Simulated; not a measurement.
`CC(C)[NH][InH][F]` + H₂ → `[F][InH2]` + `CC(C)N`  (hydrogenolysis of the In–N bond)

Gas-phase electronic energies from the program, PBE0-D4/def2-TZVP geometries. CCSD(T)/CBS is the MP2 limit (def2-TZVPP, def2-QZVPP) plus CCSD(T) − MP2 in def2-TZVPP, frozen cores. This one scheme is used for every species. Functionals use def2-TZVPP. B3LYP here is the variant with VWN-RPA as its local correlation; programs differ in this. def2 core potentials past Kr. For In outer-core shells are correlated without core-valence functions, which leaves a few kJ/mol of doubt a bond. One conformer a species, not always the lowest.

**Question.** Is it downhill or uphill in electronic energy at CCSD(T)/CBS, and by how much? (An estimate is asked.)

**Answer.** The calculation gave: Uphill: ΔE = +0.07 eV.

**Question.** What do these levels give: PBE-D4, PBE0-D4, B3LYP-D4, ωB97M-V, B2PLYP, PBE, PBE0, B3LYP, MP2/def2-TZVPP, SCS-MP2/def2-TZVPP, CCSD/def2-TZVPP, CCSD(T)/def2-TZVPP? (An estimate is asked.)

**Answer.** Computed: PBE-D4 -0.04, PBE0-D4 -0.11, B3LYP-D4 -0.06, ωB97M-V -0.10, B2PLYP -0.08, PBE -0.13, PBE0 -0.19, B3LYP -0.20, MP2/def2-TZVPP 0.11, SCS-MP2/def2-TZVPP 0.02, CCSD/def2-TZVPP -0.09, CCSD(T)/def2-TZVPP -0.01 eV.

Largest T1 diagnostic among the species: 0.016.

The D4 term adds +0.14 eV with B3LYP and +0.08 eV with PBE0; it sums over pairs of atoms, weighted by their polarisabilities, and B3LYP, whose exchange is more repulsive, gets the larger term. In def2-TZVPP, CCSD(T) changes the Hartree–Fock value by +0.39 eV (the triples alone add +0.08 eV) and MP2 changes it by +0.51 eV.

Wall-clock times of runs on species here (2 to 15 atoms): PBE-D4/def2-TZVPP single point (4 runs), 0.1 to 5.5 s each on 2 to 4 threads, plus one NVIDIA H100 GPU for one of the runs; CCSD(T)/def2-QZVPP single point (2 runs), 0.15 to 46 s each on 2 threads. They ran on AMD EPYC 7R13 or Arm Neoverse V2 (where recorded). Some hosts and some GPUs were shared with other jobs. The program was a development build.
